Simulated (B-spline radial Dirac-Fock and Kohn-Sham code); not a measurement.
In the model described below, a K (1s) vacancy in bohrium as Bh³⁺, configuration [Rn] 5f14 6d4 (predicted ground configuration), lives for 0.0039 fs, which corresponds to a natural width of 168 eV. Out of 1000 such holes, about 983 decay by emitting a photon and the rest by ordinary Auger emission. The strongest X-ray line is Kα1 (K-L3) at 144386.1 eV, with 46 % of the radiative rate. The strongest electron group is K-L1L2 near 101863 eV, with 22 % of the non-radiative rate.

Method: independent-particle rates on relativistic LDA orbitals of the hole state (multipoles up to L = 3, Coulomb Auger matrix elements, transition energies from Dirac-Fock). Computed with a B-spline atomic structure program.
